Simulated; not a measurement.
Values are calculated unless marked as measured or tabulated.
Li2+, 1 electrons, occupied as 1s1 (the NIST ground configuration).

Code: a radial shooting solver on a logarithmic mesh with Libxc functionals. Model: scalar-relativistic Kohn-Sham, BLYP, spin-polarised, spherical densities, finite nucleus; open shells are filled with parallel spins first; Fermi nuclear charge, rms radius 2.444 fm.

Energy parts (eV):
part                    energy
total                 -122.259
kinetic                122.288
electron-nucleus      -244.737
Hartree                 25.383
exchange-correlation   -25.193

Orbitals (lengths in bohr, moments of r in powers of bohr; <r^-3> diverges for s and p1/2; r(90%) holds 90 % of the orbital's charge):
orbital  occ.  eigenvalue (eV)     <r>  <r^-3>   <r^2>  r(90%)
1s up       1        -103.6085  0.5038       -  0.3406   0.898

The highest occupied level is 1s up at -103.61 eV. Summed over all electrons, <r^2> = 0.3406 bohr^2, which gives a Langevin (diamagnetic) susceptibility term of -0.27 x 10^-6 cm^3/mol. The spin density at the nucleus is 8.784 e/bohr^3 (1s 8.784). The density falls to 0.001 e/bohr^3 at r = 1.53 bohr.

Run time: the calculation behind this took 0.06 s of wall time on one thread (processor not recorded).
